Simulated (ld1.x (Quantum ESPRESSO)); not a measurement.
## Scattering properties, ultrasoft potential for Os

* Element: Os
* Generator: ld1.x (Quantum ESPRESSO) 7.5
* Type: ultrasoft
* Functional: BP86
* Relativity: scalar-relativistic
* Frozen core: [Xe] 4f14
* Valence charge: 8
* Reference configuration: 5d6 6s2 6p0
* Partial waves: 6s (bound): rcut 1.60, rcutus 2.20 bohr; 6s channel at 1.15 Ry: rcut 1.60, rcutus 2.20 bohr; 6p (bound, empty): rcut 2.68, rcutus 2.84 bohr; 6p channel at 1 Ry: rcut 2.68, rcutus 2.84 bohr; 5d (bound): rcut 2.30, rcutus 2.75 bohr; 5d channel at -0.15 Ry: rcut 2.30, rcutus 2.75 bohr
* Local potential: all-electron potential smoothed inside 2.45 bohr (lloc = -1)
* Core correction: a·sin(br)/r model core inside 1.50 bohr
* Augmentation charge: PSQ, inside the norm-conserving radii

The phase is arctan(r·u′/u) with u = r·R(r), unwrapped; energies in Ry, scanned from -2 to 5 Ry. A pole is an energy at which the radial function vanishes at the test radius. The pseudo phase is shifted by a multiple of π to meet the all-electron one at the reference energy, and phase errors are pseudo minus all-electron; the curves can meet again beyond the range given. Levels narrower than the energy grid can be missing from the lists of poles.

Q: For each channel, where are the poles, and over which energies does the pseudopotential scatter like the atom?

A:

```csv
channel,radius (bohr),reference energy (Ry),"poles, all-electron","poles, pseudo",unbroken range about the reference energy with phases within 0.05 rad,phase error 1 Ry above the reference energy (rad)
s,3.08,-0.46,0.66,0.66,the whole range,+0.000
p,3.08,-0.10,1.90,"1.89, 3.42",below 2.8,-0.000
d,3.08,-0.47,"-0.26, 4.11","-0.26, 4.16",the whole range,-0.000
```

Phases in the p channel:

```json
{"E (Ry)": "-2.00", "all-electron": "1.315", "pseudo": "1.313"}
{"E (Ry)": "-1.76", "all-electron": "1.294", "pseudo": "1.292"}
{"E (Ry)": "-1.52", "all-electron": "1.267", "pseudo": "1.266"}
{"E (Ry)": "-1.28", "all-electron": "1.232", "pseudo": "1.231"}
{"E (Ry)": "-1.04", "all-electron": "1.183", "pseudo": "1.183"}
{"E (Ry)": "-0.80", "all-electron": "1.113", "pseudo": "1.112"}
{"E (Ry)": "-0.56", "all-electron": "0.999", "pseudo": "0.999"}
{"E (Ry)": "-0.32", "all-electron": "0.795", "pseudo": "0.795"}
{"E (Ry)": "-0.08", "all-electron": "0.377", "pseudo": "0.377"}
{"E (Ry)": "0.16", "all-electron": "-0.334", "pseudo": "-0.334"}
{"E (Ry)": "0.40", "all-electron": "-0.902", "pseudo": "-0.902"}
{"E (Ry)": "0.64", "all-electron": "-1.185", "pseudo": "-1.185"}
{"E (Ry)": "0.88", "all-electron": "-1.332", "pseudo": "-1.332"}
{"E (Ry)": "1.12", "all-electron": "-1.422", "pseudo": "-1.422"}
{"E (Ry)": "1.36", "all-electron": "-1.482", "pseudo": "-1.482"}
{"E (Ry)": "1.60", "all-electron": "-1.527", "pseudo": "-1.528"}
{"E (Ry)": "1.84", "all-electron": "-1.563", "pseudo": "-1.565"}
{"E (Ry)": "2.08", "all-electron": "-1.593", "pseudo": "-1.597"}
{"E (Ry)": "2.32", "all-electron": "-1.621", "pseudo": "-1.629"}
{"E (Ry)": "2.56", "all-electron": "-1.647", "pseudo": "-1.667"}
{"E (Ry)": "2.80", "all-electron": "-1.674", "pseudo": "-1.728"}
{"E (Ry)": "3.04", "all-electron": "-1.702", "pseudo": "-2.000"}
{"E (Ry)": "3.28", "all-electron": "-1.735", "pseudo": "-4.606"}
{"E (Ry)": "3.52", "all-electron": "-1.774", "pseudo": "-4.750"}
{"E (Ry)": "3.76", "all-electron": "-1.825", "pseudo": "-4.804"}
{"E (Ry)": "4.00", "all-electron": "-1.897", "pseudo": "-4.844"}
{"E (Ry)": "4.24", "all-electron": "-2.010", "pseudo": "-4.883"}
{"E (Ry)": "4.48", "all-electron": "-2.213", "pseudo": "-4.928"}
{"E (Ry)": "4.72", "all-electron": "-2.636", "pseudo": "-4.986"}
{"E (Ry)": "4.96", "all-electron": "-3.379", "pseudo": "-5.068"}
```

The calculation behind this took 1.3 s of wall time on one thread (processor not recorded).
